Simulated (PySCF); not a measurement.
PySCF was given this input:
```python
from pyscf import gto, scf, dft

mol = gto.M(
    atom='''
O    -0.058927    1.356331   -0.113228
C    -0.028635    0.025655    0.354399
H     0.820633    1.739215   -0.027336
H     0.140125    0.025155    1.453249
C    -1.320281   -0.614142    0.060291
C     1.147960   -0.758833   -0.272589
H     1.050980   -0.752151   -1.355337
H    -2.037394   -0.100867   -0.545019
H     2.097487   -0.301894    0.002915
H    -1.532648   -1.589913    0.446335
H     1.137967   -1.786270    0.078409
''',
    basis='6-31g',
    charge=0,
    spin=1,
    verbose=5,
)

mf = dft.UKS(mol)
mf.xc = 'pbe'
mf.disp = 'd4'
mf.kernel()
```

Task: What <S^2> does PBE-D4/6-31G in PySCF give?

Result: 0.753

Task: Predict the dipole moment from PBE-D4/6-31G.

Result: 1.90 D

Task: What is the computed total energy (PBE-D4/6-31G)?

Result: -193.377423 Ha

Task: Predict the nuclear repulsion energy from PBE-D4/6-31G.

Result: 127.0763 Eh

Task: Predict the number of basis functions from PBE-D4/6-31G.

Result: 50

These values belong to the state on which the SCF converged, which isn't shown to be the lowest.
